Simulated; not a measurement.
The numbers below are computed, except where a source is named.
Es9+, configuration [Rn] 5f4. Code: a radial shooting solver on a logarithmic mesh with Libxc functionals. Model: scalar-relativistic Kohn-Sham, r2SCAN, spin-unpolarised, spherical densities, finite nucleus; meta-GGA in the generalised Kohn-Sham scheme; Fermi nuclear charge, rms radius 5.85 fm (estimated from 0.836 A^(1/3) + 0.57 fm).

Normalised radial functions P(r) = r R(r), r in bohr:

r	4f	5d	6p
0.000509	0.0000	0.0000	0.0013
0.0005878	0.0000	0.0000	0.0016
0.0006788	0.0000	0.0000	0.0020
0.000784	0.0000	0.0000	0.0025
0.0008982	0.0000	0.0000	0.0031
0.001037	0.0000	0.0000	0.0039
0.001198	0.0000	0.0001	0.0049
0.001384	0.0000	0.0001	0.0062
0.001598	0.0000	0.0001	0.0077
0.001845	0.0000	0.0002	0.0097
0.002131	0.0000	0.0003	0.0121
0.002461	0.0000	0.0004	0.0151
0.00282	0.0000	0.0006	0.0186
0.003256	0.0000	0.0009	0.0231
0.003761	0.0000	0.0013	0.0286
0.004343	0.0000	0.0019	0.0354
0.005016	0.0000	0.0028	0.0437
0.005793	0.0001	0.0041	0.0536
0.00669	0.0001	0.0059	0.0653
0.007726	0.0002	0.0085	0.0792
0.008852	0.0004	0.0119	0.0942
0.01022	0.0006	0.0171	0.1121
0.01181	0.0011	0.0243	0.1319
0.01363	0.0018	0.0343	0.1530
0.01575	0.0029	0.0481	0.1743
0.01819	0.0048	0.0668	0.1942
0.021	0.0079	0.0918	0.2105
0.02426	0.0129	0.1244	0.2202
0.02779	0.0202	0.1634	0.2201
0.03209	0.0321	0.2142	0.2063
0.03706	0.0505	0.2748	0.1749
0.0428	0.0782	0.3434	0.1233
0.04943	0.1192	0.4160	0.0513
0.05709	0.1782	0.4850	-0.0374
0.06593	0.2610	0.5393	-0.1337
0.07614	0.3732	0.5640	-0.2229
0.08724	0.5106	0.5449	-0.2831
0.1007	0.6913	0.4643	-0.3015
0.1164	0.9057	0.3120	-0.2569
0.1344	1.1442	0.0905	-0.1444
0.1552	1.3892	-0.1794	0.0223
0.1792	1.6150	-0.4561	0.2078
0.207	1.7914	-0.6810	0.3593
0.239	1.8866	-0.7898	0.4204
0.2739	1.8803	-0.7397	0.3596
0.3163	1.7641	-0.5066	0.1670
0.3653	1.5481	-0.1141	-0.1133
0.4218	1.2634	0.3674	-0.3967
0.4872	0.9520	0.8379	-0.5816
0.5626	0.6587	1.1948	-0.5871
0.6498	0.4142	1.3670	-0.3862
0.7504	0.2336	1.3383	-0.0217
0.8597	0.1218	1.1624	0.3840
0.9929	0.0536	0.8891	0.7671
1.147	0.0203	0.6031	1.0071
1.324	0.0065	0.3615	1.0593
1.529	0.0017	0.1895	0.9406
1.766	0.0004	0.0856	0.7155
2.04	0.0001	0.0327	0.4655
2.356	0.0000	0.0102	0.2565
2.699	0.0000	0.0027	0.1237
3.117	0.0000	0.0005	0.0471
3.6	0.0000	0.0001	0.0143
4.157	0.0000	0.0000	0.0034

4f: eigenvalue -706.70 eV, 0 radial nodes, <r> = 0.310 bohr, 90 % of the charge inside 0.475 bohr. 5d: eigenvalue -287.70 eV, 2 radial nodes at r = 0.141, 0.378 bohr, <r> = 0.737 bohr, 90 % of the charge inside 1.06 bohr. 6p: eigenvalue -150.22 eV, 4 radial nodes at r = 0.0539, 0.152, 0.346, 0.756 bohr, <r> = 1.35 bohr, 90 % of the charge inside 1.88 bohr.

The run behind this took 0.14 s of wall time on one thread (processor not recorded).
